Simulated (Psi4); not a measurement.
Here is a job for Psi4.
```
memory 2 GB

molecule {
-1 1
C    -0.08006124   -0.81117984   -0.86736060
S    -0.01910505   -0.02765062    0.83476936
C    -0.01840078    0.66796604   -0.83271756
H     0.96693948   -1.19518896   -1.04221518
H     0.86871850    1.27326695   -1.08423864
H    -0.93920506    1.22361479   -1.02938693
}

set {
  basis sto-3g
}

energy('tpss')
print_variables()
```

Task: What is the computed total energy (TPSS/STO-3G run with Psi4)?

Result: -470.6594 Eh

Task: What is the computed number of basis functions (TPSS/STO-3G)?

Result: 22

A gas-phase anion may not be bound at this level; its values then depend on the basis.
